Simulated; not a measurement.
Reactions of CH8GaNSi, SMILES `N[CH2][GaH][SiH3]`.

Computed with an electronic-structure code on PBE0-D4/def2-TZVP structures; ΔE is electronic, products minus reactants. CCSD(T)/CBS adds triple-zeta CCSD(T) − MP2 to the extrapolated MP2 energy (def2 sets, frozen cores). This one scheme is used for every species. DFT in def2-TZVPP. For Ga, Ge, Se outer-core shells are correlated without core-valence functions, which leaves a few kJ/mol of doubt a bond. Scalar relativity is left out up to krypton. Each species was taken in one conformer, which may not be the lowest.

| reaction | B2PLYP (kcal/mol) | CCSD/CBS(def2) (kcal/mol) | CCSD(T)/CBS(def2) (kcal/mol) |
| --- | --- | --- | --- |
| `N[CH2][GaH][SiH3]` + `[SiH3]S` → `[SiH3][S][GaH][SiH3]` + CH₃NH₂ | -32.4 | -32.0 | -32.2 |
| `N[CH2][GaH][SiH3]` + H₂S → `NCS` + `[SiH3][GaH2]` | 6.9 | 8.3 | 8.4 |
| `N[CH2][GaH][SiH3]` + `B[S][GeH3]` → `B[S][GaH][SiH3]` + `N[CH2][GeH3]` | -11.9 | -12.2 | -12.3 |
| `N[CH2][GaH][SiH3]` + `C=C(Cl)[SeH]` → `[SiH3][GaH][Cl]` + `C=C([SeH])CN` | -48.8 | -48.5 | -47.9 |
| `N[CH2][GaH][SiH3]` + H₂O → `N[CH2][GaH][OH]` + SiH₄ | -13.4 | -10.1 | -10.2 |
| `N[CH2][GaH][SiH3]` + `N[SiH3]` → `[SiH3][NH][GaH][SiH3]` + CH₃NH₂ | -22.1 | -21.6 | -21.8 |
| `N[CH2][GaH][SiH3]` + H₂S → `[SiH3][GaH][SH]` + CH₃NH₂ | -31.9 | -30.6 | -30.6 |
| `N[CH2][GaH][SiH3]` + `O[SiH2]F` → `O[SiH2][GaH][SiH3]` + `NCF` | 39.6 | 42.0 | 41.6 |
| `N[CH2][GaH][SiH3]` + H–F → `[F][GaH][SiH3]` + CH₃NH₂ | -32.2 | -28.2 | -27.5 |
| `N[CH2][GaH][SiH3]` + `NBS` → `[SiH3][GaH][SH]` + `NBCN` | -13.5 | -13.1 | -12.8 |

Largest T1 diagnostic: 0.014, for `[F][GaH][SiH3]`.

Wall-clock times of runs on species here (2 to 12 atoms): PBE0-D4/def2-TZVPP single point (26 runs), 0.15 to 7 s each on 2 to 4 threads; PBE0-D4/def2-TZVP vibrational analysis (21 runs), 0.8 s to 2.8 min each on 2 to 4 threads, plus one NVIDIA H100 GPU for one of the runs. They ran on various AMD EPYC, Arm Neoverse and Intel Xeon processors (where recorded). Some hosts and some GPUs were shared, and the program was a development build.
